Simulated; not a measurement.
Reactions of Cl2FHSSi (`F[Si](S)(Cl)Cl`).

Calculated with an electronic-structure code (gas phase, PBE0-D4/def2-TZVP geometries, no zero-point term in ΔE). CCSD(T)/CBS adds triple-zeta CCSD(T) − MP2 to the extrapolated MP2 energy (def2 sets, frozen cores). This one scheme is used for every species. DFT in def2-TZVPP. For Ga, Mg outer-core shells are correlated without core-valence functions, which leaves a few kJ/mol of doubt a bond. Scalar relativity is left out up to krypton. Each species was taken in one conformer, which may not be the lowest.

| reaction | CCSD(T)/CBS(def2) (kJ/mol) |
| --- | --- |
| `F[Si](S)(Cl)Cl` + `CS[Si]N` → `CS[Si](F)(Cl)Cl` + `N[Si]S` | -6 |
| `F[Si](S)(Cl)Cl` + `C[O][Mg][O]C` → `CO[Si](S)(Cl)Cl` + `C[O][Mg][F]` | ? |
| `F[Si](S)(Cl)Cl` + `O[SiH2]S` → `O[SiH2]S[Si](F)(Cl)Cl` + H₂S | -10 |
| `F[Si](S)(Cl)Cl` + `C=[CH][Ga]([F])[F]` → `C=C[Si](F)(Cl)Cl` + `[F][Ga]([F])[SH]` | -31 |

(1) Fill in the missing values. (An estimate is asked.)

Largest T1 diagnostic: 0.014, for `C=[CH][Ga]([F])[F]`.

Answers

(1) The program gave: `F[Si](S)(Cl)Cl` + `C[O][Mg][O]C` → `CO[Si](S)(Cl)Cl` + `C[O][Mg][F]`: -32.2 kJ/mol.

Wall-clock times of runs on species here: PBE0-D4/def2-TZVP vibrational analysis (10 runs), 2.9 s to 2.9 min each. They ran on 2 to 4 threads of various AMD EPYC, Arm Neoverse and Intel Xeon processors (where recorded). Some shared hosts; development build.
